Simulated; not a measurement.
Calculated with an electronic-structure code (gas phase, PBE0-D4/def2-TZVP geometries, no zero-point term in ΔE). CCSD(T)/CBS is the MP2 limit (def2-TZVPP, def2-QZVPP) plus CCSD(T) − MP2 in def2-TZVPP, frozen cores. This one scheme is used for every species. One conformer a species, not always the lowest.

`N[SiH](N)O` + CH₃OH → `CO[SiH](N)O` + NH₃  (ligand exchange at the Si–N bond)

```json
{"species": "`N[SiH](N)O`", "HF/def2-QZVPP energy (Eh)": "-476.43405"}
{"species": "CH₃OH", "HF/def2-QZVPP energy (Eh)": "-115.10098"}
{"species": "`CO[SiH](N)O`", "HF/def2-QZVPP energy (Eh)": "-535.32978"}
{"species": "NH₃", "HF/def2-QZVPP energy (Eh)": "-56.22439"}
```

(1) Work out ΔE.

Largest T1 diagnostic among the species: 0.011.

Results:

(1) ΔE = (-535.32978) + (-56.22439) − (-476.43405) − (-115.10098) = -0.01914 Eh = -50.3 kJ/mol. CCSD(T)/CBS gives -46.0 kJ/mol.

Leaving LDA and LC-ωPBE aside and taking each functional with its dispersion term where it has one, the values, not all of them listed here, spread over 7.9 kJ/mol, from B97M-V to revPBE-D4.

Wall times of runs on species here (4 to 12 atoms): revPBE-D4/def2-TZVPP single point (4 runs), 0.56 to 2.7 s each; PBE0-D4/def2-TZVP vibrational analysis (4 runs), 7.5 s to 2.9 min each. They ran on 2 to 4 threads of AMD EPYC 7R13 or Arm Neoverse V1 (where recorded). Some hosts were shared, so the times are rough. The program was a development build.
